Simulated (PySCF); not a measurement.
BeH2, SMILES [BeH2]. Heavy atoms are numbered as in [BeH2:1]. Hydrogens are named by the atom that carries them.

The structure is a stationary point at PBE0-D3(BJ)/def2-TZVPD. The isomer is the one that the SMILES or the coordinates give; other isomers of the formula were not compared.

Level of theory: HF/def2-TZVPD in PySCF.

Mulliken values depend strongly on the basis, most of all with diffuse functions as here. ESP charges are fitted to the potential on shells at 1.4 to 2.0 van der Waals radii. Atomic charges (e), one atom of each kind:

| atom | IAO | meta-Löwdin | Mulliken | ESP fit |
|---|---|---|---|---|
| Be1 (BeH2) | 1.21 | 1.04 | -0.04 | 0.66 |
| H on Be1 | -0.61 | -0.52 | 0.02 | -0.33 |
